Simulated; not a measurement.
Consider the redistribution: `[F][Sn]([F])([F])[Cl]` + `O=C=[N][GeH]([Cl])[Cl]` → `O=C=[N][Sn]([F])([F])[F]` + `[Cl][GeH]([Cl])[Cl]`.

Program: an electronic-structure code. Geometries: PBE0-D4/def2-TZVP. ΔE: electronic, gas phase. CCSD(T)/CBS adds triple-zeta CCSD(T) − MP2 to the extrapolated MP2 energy (def2 sets, frozen cores). DFT in def2-TZVPP. B3LYP here is the variant with VWN-RPA as its local correlation; programs differ in this. HSE06 is defined as in plane-wave codes. Elements past krypton have def2 core potentials. For Ge, Sn outer-core shells are correlated without core-valence functions, which leaves a few kJ/mol of doubt a bond. Scalar relativity is left out up to krypton. Each species was taken in one conformer, which may not be the lowest.

| level | ΔE (kcal/mol) | difference from CCSD(T)/CBS |
| --- | --- | --- |
| BLYP-D4 | 5.3 | 0.6 |
| r2SCAN-D4 | 5.2 | 0.5 |
| PBE0-D4 | 4.8 | 0.1 |
| r2SCAN0-D4 | 5.0 | 0.3 |
| ωB97M-V | 4.8 | 0.1 |
| PBE-QIDH | 4.6 | -0.1 |
| B3LYP | 5.2 | 0.5 |
| r2SCANh | 5.0 | 0.3 |
| HSE06 | 4.7 | 0.0 |
| BHLYP | 5.1 | 0.4 |
| HF/def2-SVP | 6.6 | 1.9 |
| CCSD/def2-SVP | 6.0 | 1.3 |
| CCSD(T)/def2-SVP | 6.0 | 1.3 |
| CCSD/def2-TZVPP | 4.4 | -0.3 |
| CCSD(T)/def2-TZVPP | 4.4 | -0.3 |
| MP2/CBS(def2) | 4.8 | 0.1 |
| CCSD(T)/CBS | 4.7 | 0 |

Largest T1 diagnostic among the species: 0.016.

At CCSD(T), def2-SVP lies +1.3 kcal/mol from the extrapolated value and def2-TZVPP −0.3 kcal/mol. Leaving LDA and LC-ωPBE aside and taking each functional with its dispersion term where it has one, the values spread over 0.7 kcal/mol, from PBE-QIDH to BLYP-D4.

CCSD(T)/CBS has its own doubt, a few kJ/mol and more with outer-core shells, so smaller differences from it don't rank the levels.

Wall times of runs on species here (5 to 7 atoms): BLYP-D4/def2-TZVPP single point (4 runs), 1.1 to 3.4 s each; PBE0-D4/def2-TZVPP single point (4 runs), 1.8 to 7 s each; r2SCAN0-D4/def2-TZVPP single point (4 runs), 3 to 10 s each; CCSD(T)/def2-SVP single point (4 runs), 2.9 to 13 s each; PBE0-D4/def2-TZVP relaxation (4 runs), 11 to 35 s each; PBE0-D4/def2-TZVP vibrational analysis (4 runs), 50 s to 2.7 min each. They ran on 2 to 4 threads of AMD EPYC 7B13 or Arm Neoverse V2 (where recorded). Some hosts were shared with other jobs. The program was a development build.
